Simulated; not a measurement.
Values are calculated unless marked as measured or tabulated.
All-electron atom: the radon ion Rn50+ in [Kr] (the NIST ground configuration).

Code: a radial shooting solver on a logarithmic mesh with Libxc functionals. Model: scalar-relativistic Kohn-Sham, PBEsol, spin-polarised, spherical densities, finite nucleus; Fermi nuclear charge, rms radius 5.6915 fm.

Energy parts (hartree):
| part | energy |
|---|---|
| total | -21725.3762 |
| kinetic | 25150.6197 |
| electron-nucleus | -50750.7351 |
| Hartree | 4182.6137 |
| exchange-correlation | -307.8745 |

Orbitals (lengths in bohr, moments of r in powers of bohr; <r^-3> diverges for s and p1/2; r(90%) holds 90 % of the orbital's charge):
\begin{tabular}{lrrrr}
orbital & occ. & eigenvalue (hartree) & <r^-3> & r(90%) \\ \hline
1s & 2 & -3717.223 & - & 0.0277 \\
2s & 2 & -755.8936 & - & 0.0984 \\
2p & 6 & -656.0575 & 35890 & 0.0946 \\
3s & 2 & -254.4643 & - & 0.236 \\
3p & 6 & -226.0222 & 8784 & 0.243 \\
3d & 10 & -199.6426 & 1037 & 0.227 \\
4s & 2 & -119.8721 & - & 0.456 \\
4p & 6 & -109.3020 & 2957 & 0.477 \\
4d & 0 & -98.84131 & 344.1 & 0.481 \\
5s & 0 & -69.41353 & - & 0.758 \\
\end{tabular}

The highest occupied level is 4p at -2974.3 eV. Summed over all electrons, <r^2> = 1.526 bohr^2, which gives a Langevin (diamagnetic) susceptibility term of -1.21 x 10^-6 cm^3/mol. The density falls to 0.001 e/bohr^3 at r = 0.87 bohr. The electron density at the nucleus is 4.093e+06 e/bohr^3 (large components only). For comparison, the ionisation energy in NIST's Atomic Spectra Database is 2944 eV (theoretical). In exact Kohn-Sham theory the highest level is minus the ionisation energy, but local and semilocal functionals leave it too shallow, through self-interaction and a potential that decays too fast; potentials with the right tail come closer.

Beside tabulated values, note that scalar-relativistic runs lack spin-orbit coupling.

Run time: the calculation behind this needed 0.17 s on one thread (processor not recorded).
